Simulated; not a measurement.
The numbers below are computed, except where a source is named.
All-electron atom: Fl in [Rn] 5f14 6d10 7s2 7p2 (a chosen configuration; the ground configuration is not known).

Code: a radial shooting solver on a logarithmic mesh with Libxc functionals. Model: scalar-relativistic Kohn-Sham, LDA (Slater exchange, Perdew-Wang correlation), spin-polarised, spherical densities, point nucleus; open shells are filled with parallel spins first (spin-orbit coupling, left out, can overturn this in heavy ions).

Energy parts (eV):
| part | energy |
|---|---|
| total | -1344555.88 |
| kinetic | 1854466.22 |
| electron-nucleus | -3654258.84 |
| Hartree | 473896.44 |
| exchange-correlation | -18659.70 |

Orbitals (lengths in bohr, moments of r in powers of bohr; r(max) is where P^2 peaks):
orbital  occ.  eigenvalue (eV)      <r^2>      <r^4>    r(max)
1s up       1        -203760.2  0.0001293  5.364e-08  0.004916
1s down     1        -203760.2  0.0001293  5.364e-08  0.004916
2s up       1        -41893.97   0.001879  6.446e-06   0.03275
2s down     1        -41893.96   0.001879  6.446e-06   0.03275
2p up       3        -30715.64   0.002036  8.429e-06   0.03109
2p down     3        -30715.63   0.002036  8.429e-06   0.03109
3s up       1        -11268.85    0.01234  0.0002323   0.09551
3s down     1        -11268.85    0.01234  0.0002323   0.09551
3p up       3        -8303.343    0.01527  0.0003658    0.1055
3p down     3        -8303.336    0.01527  0.0003658    0.1055
3d up       5        -6637.432    0.01311  0.0002975   0.08759
3d down     5        -6637.426    0.01311  0.0002975   0.08759
4s up       1        -3248.886    0.05518   0.004339    0.2122
4s down     1        -3248.878    0.05518   0.004339    0.2122
4p up       3        -2293.624    0.07170   0.007414    0.2408
4p down     3        -2293.615    0.07170   0.007414    0.2408
4d up       5        -1660.810    0.07742   0.009035    0.2438
4d down     5        -1660.801    0.07742   0.009035    0.2438
4f up       7        -1081.776    0.06962   0.008108    0.2048
4f down     7        -1081.768    0.06962   0.008108    0.2048
5s up       1        -861.0057     0.2111    0.06167    0.4218
5s down     1        -860.9915     0.2111    0.06167    0.4218
5p up       3        -541.6256     0.2899     0.1179    0.4889
5p down     3        -541.6107     0.2899     0.1179    0.4889
5d up       5        -309.4054     0.3705     0.2000    0.5372
5d down     5        -309.3866     0.3705     0.2000    0.5372
5f up       7         -98.2270     0.5247     0.4514    0.5887
5f down     7         -98.2022     0.5246     0.4512    0.5887
6s up       1        -165.2738     0.8557      1.020    0.8294
6s down     1        -165.2374     0.8557      1.020    0.8294
6p up       3         -77.5808      1.366      2.691     1.015
6p down     3         -77.5392      1.365      2.681     1.015
6d up       5         -17.2479      2.779      13.00     1.296
6d down     5         -17.0375      2.728      12.39     1.294
7s up       1         -16.2219      5.255      42.14     1.876
7s down     1         -15.6353      5.137      40.19     1.863
7p up       2          -3.7672      14.46      356.3     2.848
7p down     0          -2.8301      15.45      433.5     2.817

The highest occupied level is 7p up at -3.767 eV. Spin moment in Bohr magnetons: 2.

Timing: the run behind this took 0.55 s of wall time on one thread (processor not recorded).
